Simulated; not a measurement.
Species: C₅H₆, SMILES `C#CC1CC1` (charge 0, multiplicity 1).

Problem. Give a relaxed geometry from B3LYP-D3(BJ)/def2-TZVP.

Solution. Cyclopropylacetylene is rigid and has a single conformer; the geometry below is the end point of the relaxation.
Z-matrix (Å, degrees):
```
C
H 1 1.0832
C 1 1.4329 2 114.73
C 3 1.2014 2 152.77 1 -179.96
H 4 1.0617 2 162.38 1 179.95
C 1 1.5158 2 116.03 3 146.71
H 6 1.0805 1 116.78 2 -145.23
H 6 1.0811 7 115.00 1 -142.92
C 6 1.4951 7 118.10 8 -147.99
H 9 1.0805 6 118.10 7 0.00
H 9 1.0811 10 115.00 6 -147.99
```
